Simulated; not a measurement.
Ideal-gas functions of `[NH2][AlH][BH]F` at 298.15 K and 1 bar, from a frequency run at PBE0-D4/def2-TZVP.

Molar mass 74.83 g/mol, point group Cs (symmetry number 1), electronic degeneracy 1, moments of inertia 43.966, 164.728, 208.662 u Å². Harmonic wavenumbers (cm⁻¹, unscaled): 37, 93, 303, 328, 465, 500, 532, 583, 725, 736, 825, 1112, 1277, 1569, 1910, 2525, 3600, 3692.

Use S(trans) = R[1.5 ln M + 2.5 ln T − 1.1517]; rotational temperatures θ = 24.2544 K / I; S(rot) = R[ln(√π/σ · √(T³/θAθBθC)) + 1.5]; for each mode x = 1.438777 ν̃/T, S = R[x/(eˣ − 1) − ln(1 − e⁻ˣ)] and H = RT x/(eˣ − 1); 1 cm⁻¹ = 0.0119627 kJ/mol; R = 8.31446 J/(mol·K).

Task: By hand: the entropy, in J/(mol·K).

Result: Translation 162.7. Rotation: θ = 0.5517, 0.1472, 0.1162 K, giving 107.7. Vibration, mode by mode: 22.65, 15.05, 5.86, 5.31, 3.15, 2.75, 2.44, 2.01, 1.16, 1.11, 0.79, 0.25, 0.13, 0.04, 0.01, 0.00, 0.00, 0.00, in all 62.7. Electronic 0.0. Sum 333.1 J/(mol·K).

Task: By hand: H − E and G − E in kJ/mol, counted from the electronic energy.

Result: Zero-point energy ½ × 20812 × 0.0119627 = 124.5; thermal vibration 9.4; translation, rotation and pV give 4 RT = 9.9. H − E = 143.8 kJ/mol, and G − E = 143.8 − 298.15 × 333.1/1000 = 44.5 kJ/mol.

Vibration gives 19 % of the entropy, 37.7 J/(mol·K) of it from the modes under 150 cm⁻¹: soft modes count most, and the harmonic formula is weakest for them. The sum counts one conformer and one mirror image; others add a mixing term.

Wall-clock times of runs on this molecule (8 atoms): PBE0-D4/def2-TZVP relaxation, 21 s; PBE0-D4/def2-TZVP vibrational analysis, 89 s. They ran on 2 threads of Arm Neoverse V1. The hosts were shared, and the program was a development build.
